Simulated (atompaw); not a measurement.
# Plane-wave convergence, PAW (atompaw) potential for rhodium (Rh)

Rh, PAW, made with atompaw 4.2.0.5 (LDA (PW92), scalar-relativistic). Core [Ar] 3d10, reference 4s2 4p6 4d8 5s1 5p0. Waves: 4s (bound): rc 1.20 bohr; 5s (bound): rc 1.80 bohr; 4p (bound): rc 1.80 bohr; 5p (bound, empty): rc 1.80 bohr; 4d (bound): rc 1.80 bohr; 4d channel at 1.55 Ry: rc 1.80 bohr. Local part: bessel scheme, radius 1.45 bohr. Core correction: smooth core density matched at 1.40 bohr. Augmentation charge: sinc compensation charge, radius 1.30 bohr; PAW radius 1.80 bohr; waves and projectors: custom polynom2 7 10 vanderbiltortho.

The pseudo-atom Hamiltonian at the reference potential is diagonalised in spherical Bessel functions j_l(qr) that vanish at 20 bohr, with q² up to the cutoff. All-electron valence levels (Ry): 4s -6.0675, 5s -0.3370, 4p -3.7140, 5p -0.0711, 4d -0.4517.

How do the lowest levels (Ry) of each channel move with the cutoff, and are there ghosts?

```
cutoff (Ry)     s #1     s #2     p #1     p #2     d #1    f #1  Σ f·Δε (mRy)
          8  -5.5697  -0.2988  -2.7757  -0.0397   0.0247  0.1112       10474.8
         12  -5.9769  -0.3307  -3.5067  -0.0629  -0.2632  0.1112        2939.4
         21  -6.0647  -0.3370  -3.7123  -0.0710  -0.4484  0.1112          43.0
         30  -6.0654  -0.3370  -3.7139  -0.0711  -0.4512  0.1112           9.5
         40  -6.0671  -0.3370  -3.7139  -0.0711  -0.4513  0.1112           4.6
         50  -6.0673  -0.3370  -3.7140  -0.0711  -0.4514  0.1112           3.8
         70  -6.0674  -0.3370  -3.7140  -0.0711  -0.4514  0.1112           2.8
         90  -6.0675  -0.3370  -3.7140  -0.0711  -0.4515  0.1112           2.4
        110  -6.0675  -0.3370  -3.7140  -0.0711  -0.4515  0.1112           1.8
        160  -6.0675  -0.3370  -3.7140  -0.0711  -0.4516  0.1112           0.7
        200  -6.0675  -0.3370  -3.7140  -0.0711  -0.4517  0.1112           0.3
        400  -6.0675  -0.3370  -3.7140  -0.0711  -0.4517  0.1112           0.0
```

Result: no extra level below or beside the all-electron valence levels (s, p, d, f tested); 10 mRy is reached at 30 Ry and 1 mRy at 160 Ry.

The atompaw run behind this took 2.5 s (wall time) on one thread (processor not recorded).
